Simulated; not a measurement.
Reactions of C2H5Cl3Si (`CC[Si](Cl)(Cl)Cl`).

Gas-phase electronic energies from the program, PBE0-D4/def2-TZVP geometries. CCSD(T)/CBS adds triple-zeta CCSD(T) − MP2 to the extrapolated MP2 energy (def2 sets, frozen cores). This one scheme is used for every species. No spin–orbit coupling; open shells (•) take unrestricted orbitals. Elements past krypton have def2 core potentials. For Se, Sn outer-core shells are correlated without core-valence functions, which leaves a few kJ/mol of doubt a bond. Scalar relativity is left out up to krypton. One conformer a species, not always the lowest.

(1) Order these by ΔE at CCSD(T)/CBS, lowest first. (Estimate.)
A. `CC[Si](Cl)(Cl)Cl` + `[Cl][SnH3]` → `[Cl][SnH2][Si](Cl)(Cl)Cl` + `CC`
B. `CC[Si](Cl)(Cl)Cl` + `C=C(S)[SeH]` → `Cl[Si](Cl)(Cl)[SeH]` + `C=C(S)CC`
C. `CC[Si](Cl)(Cl)Cl` + `[SH][SnH3]` → `CC[S][SnH3]` + `Cl[SiH](Cl)Cl`
D. `CC[Si](Cl)(Cl)Cl` → `Cl[SiH](Cl)Cl` + `C=C`
E. `CC[Si](Cl)(Cl)Cl` → `[CH3]`• + `[CH2][Si](Cl)(Cl)Cl`•
F. `CC[Si](Cl)(Cl)Cl` + H₂ → `CC[SiH](Cl)Cl` + HCl

Largest T1 diagnostic: 0.012, for `[SH][SnH3]`.

Answers

(1) B (-14.4 kcal/mol), A (-3.2 kcal/mol), C (+14.8 kcal/mol), F (+19.6 kcal/mol), D (+37.9 kcal/mol), E (+95.3 kcal/mol).

Wall-clock times of runs on species here: PBE0-D4/def2-TZVP vibrational analysis (13 runs), 0.15 s to 5.4 min each. They ran on 2 to 4 threads of various AMD EPYC, Arm Neoverse and Intel Xeon processors (where recorded). Some shared hosts; development build.
